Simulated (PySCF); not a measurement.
C₆ coefficients of unlike pairs at PBE0

Calculated with PySCF 2.14 from the dipole response of each species, C₆(A,B) = (3/π) ∫ α_A(iu) α_B(iu) du, in atomic units, from isotropic polarisabilities. For ions this is the dispersion term alone; charge-induced terms of lower order in 1/R come first.

```csv
species,configuration,basis,relativity,α (bohr³),C₆ (like pair)
Si⁺,[Ne] 3s2 3p1 (2P),aug-cc-pwCVQZ (10s9p7d5f3g),none,19.09,101.1
Ga²⁺,[Ar] 3d10 4s1 (2S),"x2c-QZVPPall with one added diffuse shell each of s, p, d, f type (12s8p6d5f1g)",spin-free X2C,9.787,30.23
Re,[Xe] 4f14 5d5 6s2 (6S),aug-cc-pwCVTZ-PP with ECP60MDF (8s8p7d4f3g),core potential,68.69,805.0
At⁻,[Rn] (1S),"aug-cc-pwCVTZ-DK3 with one added diffuse shell each of s, d, f type (12s10p9d6f1g)",spin-free X2C,85.73,1341
```

Question: Estimate C₆ for At⁻ with Ga²⁺.

Answer: The integral gives 195.5. The combination rule 2 C_A C_B / (C_A α_B/α_A + C_B α_A/α_B) gives 194.0 and the geometric mean 201.3.

No spin-orbit coupling is included.

The other pairs:

| pair | C₆ |
| --- | --- |
| Re, Si⁺ | 280.9 |
| At⁻, Re | 1038 |
| Re, Ga²⁺ | 150.7 |
| At⁻, Si⁺ | 364.3 |
| Ga²⁺, Si⁺ | 54.40 |
